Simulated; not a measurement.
Consider the redistribution: `C[Si@H](O)[Si@H](O)F` + `C=C(F)[SiH2]O` → `C=C(F)[SiH](O)F` + `C[SiH](O)[SiH2]O`.

Gas-phase electronic energies from the program, PBE0-D4/def2-TZVP geometries. CBS: MP2 limit from def2 TZ/QZ plus the TZ coupled-cluster correction, frozen cores. DFT in def2-TZVPP. Each species was taken in one conformer, which may not be the lowest.

```tsv
level	ΔE (kJ/mol)
ωB97M-V	-3.3
CCSD/def2-TZVPP	-4.3
```

Task: What does CCSD(T)/CBS give? (An estimate is asked.)

Result: Computed: -3.4 kJ/mol. The listed levels differ from it by 0.1, -0.9 kJ/mol.

Largest T1 diagnostic among the species: 0.012.

CCSD(T)/CBS has its own doubt, a few kJ/mol and more with outer-core shells, so smaller differences from it don't rank the levels.

Wall-clock times of runs on species here: CCSD(T)/def2-TZVPP single point (4 runs), 11 s to 4.4 min each. They ran on 2 to 4 threads of Arm Neoverse V1 or Arm Neoverse V2 (where recorded), plus one NVIDIA H100 GPU for one of the runs. Some shared hosts and GPUs; development build.
